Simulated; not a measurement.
The numbers below are computed, except where a source is named.
Question: All-electron atom: Ds in [Rn] 5f14 6d9 7s1 (a chosen configuration; the ground configuration is not known). Code: a radial shooting solver on a logarithmic mesh with Libxc functionals. Model: scalar-relativistic Kohn-Sham, SCAN, spin-polarised, spherical densities, finite nucleus; open shells are filled with parallel spins first (spin-orbit coupling, left out, can overturn this in heavy ions); meta-GGA in the generalised Kohn-Sham scheme; Fermi nuclear charge, rms radius 6.05 fm (estimated from 0.836 A^(1/3) + 0.57 fm). Some entries of the table are withheld. Estimate them.

orbital  occ.  eigenvalue (hartree)  <r^2> (bohr^2)  <1/r> (bohr^-1)
1s up       1             -6728.586       0.0001500            178.5
1s down     1             -6728.585       0.0001500            178.5
2s up       1             -1358.977        0.002184            42.20
2s down     1             -1358.976        0.002184            42.20
2p up       3             -1034.209        0.002232            30.61
2p down     3             -1034.208        0.002232            30.61
3s up       1             -362.8283         0.01417            15.11
3s down     1             -362.8278         0.01417            15.11
3p up       3             -275.7477         0.01679            11.97
3p down     3             -275.7472         0.01679            11.97
3d up       5             -220.6143         0.01432            10.80
3d down     5             -220.6133         0.01432            10.80
4s up       1             -102.6764         0.06342            6.600
4s down     1             -102.6750         0.06342            6.600
4p up       3             -74.43726         0.07937            5.431
4p down     3             -74.43612         0.07937            5.431
4d up       5             -53.35349         0.08575            4.861
4d down     5             -53.35194         0.08575            4.861
4f up       7             -33.52465         0.07810            4.501
4f down     7             -33.52295         0.07810            4.501
5s up       1             -25.94653          0.2477            3.105
5s down     1             -25.94436          0.2477            3.104
5p up       3             -16.65421          0.3286            2.565
5p down     3             -16.65300          0.3286            2.565
5d up       5              -9.03531          0.4246            2.190
5d down     5              -9.03328          0.4244            2.190
6s up       1              -4.31026           1.069            1.387
6s down     1              -4.29820           1.068            1.389
5f up       7              -2.06038          0.6606            1.731
5f down     7              -2.05449          0.6586            1.733
6p up       3              -1.94112           1.709            1.057
6p down     3              -1.92473           1.713            1.057
7s up       1              -0.31312           8.019           0.4750
6d up       5                   (1)           4.480           0.6700
6d down     4                   (2)           4.394           0.6769

Answer: 
(1) 6d up eigenvalue (hartree): -0.22741
(2) 6d down eigenvalue (hartree): -0.20135

The calculation behind this took 0.44 s of wall time on one thread (processor not recorded).
